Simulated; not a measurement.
The numbers below are computed, except where a source is named.
All-electron atom: Th24+ in [Kr] 4d10 4f14 5s2 5p4.

Level of theory: scalar-relativistic Kohn-Sham, SCAN, spin-polarised, spherical densities, finite nucleus; open shells are filled with parallel spins first (spin-orbit coupling, left out, can overturn this in heavy ions); meta-GGA in the generalised Kohn-Sham scheme; Fermi nuclear charge, rms radius 5.7848 fm (a radial shooting solver on a logarithmic mesh with Libxc functionals).

Energy parts (eV):
total: -713272.61
kinetic: 831493.76
electron-nucleus: -1759564.79
Hartree: 226565.58
exchange-correlation: -11767.17

Orbitals (lengths in bohr, moments of r in powers of bohr; <r^-3> diverges for s and p1/2; r(max) is where P^2 peaks; r(90%) holds 90 % of the orbital's charge):
\begin{tabular}{lrrrrrr}
orbital & occ. & eigenvalue (eV) & r(max) & <r^-3> & <r> & r(90%) \\ \hline
1s up & 1 & -110629.8 & 0.008451 & - & 0.01410 & 0.0261 \\
1s down & 1 & -110629.2 & 0.008451 & - & 0.01410 & 0.0261 \\
2s up & 1 & -21032.83 & 0.04991 & - & 0.05919 & 0.0924 \\
2s down & 1 & -21032.44 & 0.04992 & - & 0.05919 & 0.0924 \\
2p up & 3 & -17704.97 & 0.04242 & 43330 & 0.05484 & 0.0897 \\
2p down & 3 & -17704.39 & 0.04242 & 43330 & 0.05484 & 0.0897 \\
3s up & 1 & -5717.151 & 0.1410 & - & 0.1525 & 0.224 \\
3s down & 1 & -5716.684 & 0.1410 & - & 0.1525 & 0.224 \\
3p up & 3 & -4783.208 & 0.1432 & 10450 & 0.1562 & 0.234 \\
3p down & 3 & -4782.673 & 0.1432 & 10450 & 0.1562 & 0.234 \\
3d up & 5 & -3942.925 & 0.1171 & 1182 & 0.1421 & 0.220 \\
3d down & 5 & -3942.322 & 0.1171 & 1182 & 0.1421 & 0.220 \\
4s up & 1 & -1862.932 & 0.3141 & - & 0.3300 & 0.471 \\
4s down & 1 & -1862.292 & 0.3143 & - & 0.3301 & 0.471 \\
4p up & 3 & -1554.331 & 0.3340 & 2750 & 0.3534 & 0.510 \\
4p down & 3 & -1553.815 & 0.3342 & 2746 & 0.3535 & 0.510 \\
4d up & 5 & -1232.988 & 0.3369 & 285.0 & 0.3659 & 0.540 \\
4d down & 5 & -1232.232 & 0.3370 & 285.0 & 0.3657 & 0.540 \\
4f up & 7 & -891.0013 & 0.2932 & 63.91 & 0.3604 & 0.556 \\
4f down & 7 & -889.9292 & 0.2932 & 64.03 & 0.3599 & 0.555 \\
5s up & 1 & -806.4154 & 0.6400 & - & 0.6573 & 0.917 \\
5s down & 1 & -801.6449 & 0.6378 & - & 0.6554 & 0.915 \\
5p up & 3 & -700.3023 & 0.6972 & 783.4 & 0.7128 & 0.997 \\
5p down & 1 & -695.0389 & 0.6938 & 789.3 & 0.7118 & 0.997 \\
\end{tabular}

The highest occupied level is 5p down at -695.04 eV. Spin moment in Bohr magnetons: 2. The density falls to 0.001 e/bohr^3 at r = 1.57 bohr. For comparison, the ionisation energy in NIST's Atomic Spectra Database is 720 eV (theoretical). In exact Kohn-Sham theory the highest level is minus the ionisation energy, but local and semilocal functionals leave it too shallow, through self-interaction and a potential that decays too fast; potentials with the right tail come closer. The electron density at the nucleus is 5.726e+06 e/bohr^3 (large components only).

Empty levels of this run are not shown, since the potential may be unsettled where no density lies.

The run behind this took 0.21 s (wall time) on one thread (processor not recorded).
